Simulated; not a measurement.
Compare A (`C/C=N\[SiH2]C`) with its isomer B (`C=C([SiH3])NC`).

Calculated with an electronic-structure code (gas phase, PBE0-D4/def2-TZVP geometries, no zero-point term in ΔE). CBS: MP2 limit from def2 TZ/QZ plus the TZ coupled-cluster correction, frozen cores. DFT in def2-TZVPP. One conformer a species, not always the lowest.

**Question.** Which isomer does CCSD(T)/CBS put lower? Give the gap. (Best estimate.)

**Answer.** The program gave: A, by 122.6 kJ/mol.

**Question.** Give E(B) − E(A) in kJ/mol with MP2/def2-TZVPP, HF/def2-TZVPP, CCSD/def2-TZVPP, ωB97M-V, r2SCAN-D4, PBE-D4, B2PLYP. (An estimate is asked.)

**Answer.** The calculation gave: MP2/def2-TZVPP 124.9, HF/def2-TZVPP 135.6, CCSD/def2-TZVPP 125.2, ωB97M-V 122.4, r2SCAN-D4 121.6, PBE-D4 112.0, B2PLYP 125.3. None reverses the order clearly.

Largest T1 diagnostic: 0.012.

The D4 term adds −4.1 kJ/mol with B3LYP and −2.1 kJ/mol with PBE0; it sums over pairs of atoms, weighted by their polarisabilities, and B3LYP, whose exchange is more repulsive, gets the larger term. In def2-TZVPP, CCSD(T) changes the Hartree–Fock value by −12.9 kJ/mol (the triples alone add −2.4 kJ/mol) and MP2 changes it by −10.7 kJ/mol.

B3LYP here is the variant with VWN-RPA as its local correlation; programs differ in this.

Wall times of runs on species here (14 atoms): PBE-D4/def2-TZVPP single point (2 runs), 3.1 to 3.2 s each; r2SCAN-D4/def2-TZVPP single point (2 runs), 6 s each; PBE0-D4/def2-TZVP relaxation (2 runs), 33 to 35 s each; CCSD(T)/def2-TZVPP single point (2 runs), 4.8 to 5.1 min each. They ran on 4 threads of Arm Neoverse V1. The hosts were shared, so the times are rough. The program was a development build.
